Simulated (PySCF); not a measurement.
## `C=CCCCCO`, C6H12O

Molfile (atoms numbered from 1):
```
C6H12O
     RDKit          3D

 19 18  0  0  0  0  0  0  0  0999 V2000
   -3.1380    0.4795    1.1074 C   0  0  0  0  0  0  0  0  0  0  0  0
   -2.2852   -0.3464    0.4998 C   0  0  0  0  0  0  0  0  0  0  0  0
   -1.5871   -0.0823   -0.7974 C   0  0  0  0  0  0  0  0  0  0  0  0
   -0.0616   -0.0993   -0.6775 C   0  0  0  0  0  0  0  0  0  0  0  0
    0.4988    1.0120    0.1983 C   0  0  0  0  0  0  0  0  0  0  0  0
    2.0168    1.0061    0.2949 C   0  0  0  0  0  0  0  0  0  0  0  0
    2.5349   -0.1549    0.8904 O   0  0  0  0  0  0  0  0  0  0  0  0
   -3.6124    0.2180    2.0569 H   0  0  0  0  0  0  0  0  0  0  0  0
   -3.3971    1.4507    0.6729 H   0  0  0  0  0  0  0  0  0  0  0  0
   -2.0524   -1.3078    0.9774 H   0  0  0  0  0  0  0  0  0  0  0  0
   -1.8907   -0.8511   -1.5301 H   0  0  0  0  0  0  0  0  0  0  0  0
   -1.9184    0.8874   -1.2060 H   0  0  0  0  0  0  0  0  0  0  0  0
    0.2486   -1.0780   -0.2675 H   0  0  0  0  0  0  0  0  0  0  0  0
    0.3786   -0.0338   -1.6884 H   0  0  0  0  0  0  0  0  0  0  0  0
    0.0760    0.9309    1.2134 H   0  0  0  0  0  0  0  0  0  0  0  0
    0.1744    1.9906   -0.1979 H   0  0  0  0  0  0  0  0  0  0  0  0
    2.4548    1.1749   -0.7114 H   0  0  0  0  0  0  0  0  0  0  0  0
    2.3481    1.8473    0.9238 H   0  0  0  0  0  0  0  0  0  0  0  0
    2.3602   -0.8964    0.3030 H   0  0  0  0  0  0  0  0  0  0  0  0
  1  2  2  0
  2  3  1  0
  3  4  1  0
  4  5  1  0
  5  6  1  0
  6  7  1  0
  1  8  1  0
  1  9  1  0
  2 10  1  0
  3 11  1  0
  3 12  1  0
  4 13  1  0
  4 14  1  0
  5 15  1  0
  5 16  1  0
  6 17  1  0
  6 18  1  0
  7 19  1  0
M  END
```

Computed, not measured: TDDFT CAM-B3LYP/aug-cc-pVDZ excited states, vertical, gas phase in PySCF. Geometry: PBE0-D3(BJ)/def2-SVP.

Singlets 3 and 4 lie within 0.01 eV of each other, so their separate moments and overlaps can depend on how they mix.

(1) How strongly do the lowest singlets absorb one photon, and two photons of half the energy?

Answers

(1) δ for parallel linear polarisation; σ at the peak of a Lorentzian of half width 0.1 eV, single beam; Ω is circular over linear.
| state | E (eV) | f | photon λ (nm) | δ (au) | σ (GM) | Ω | main |
| --- | --- | --- | --- | --- | --- | --- | --- |
| S1 | 6.64 | 0.027 | 374 | 57 | 0.92 | 1.44 | HOMO→LUMO 0.39, HOMO→LUMO+2 0.38 |
| S2 | 6.66 | 0.018 | 373 | 32.9 | 0.53 | 0.85 | HOMO−1→LUMO 0.46, HOMO−1→LUMO+3 0.16 |
| S3 | 6.96 | 0.003 | 357 | 44 | 0.78 | 1.50 | HOMO→LUMO+1 0.66, HOMO→LUMO+4 0.10 |
| S4 | 6.96 | 0.213 | 356 | 14.5 | 0.26 | 1.05 | HOMO→LUMO+3 0.29, HOMO→LUMO+6 0.20 |
| S5 | 7.30 | 0.115 | 339 | 197 | 3.85 | 0.42 | HOMO→LUMO+5 0.30, HOMO→LUMO+4 0.20 |
| S6 | 7.45 | 0.027 | 333 | 138 | 2.81 | 0.10 | HOMO−1→LUMO+1 0.50, HOMO−1→LUMO+2 0.16 |

Among these, the strongest one-photon state is S4, the strongest two-photon state S5, with a dipole change of 1.9 D (relaxed, norm of the difference vector).

Run time: the PySCF run behind this (19 atoms in its input) took 3.4 min of wall time on one thread of Intel Xeon at 2.5 GHz. The host was shared, so the time is rough.
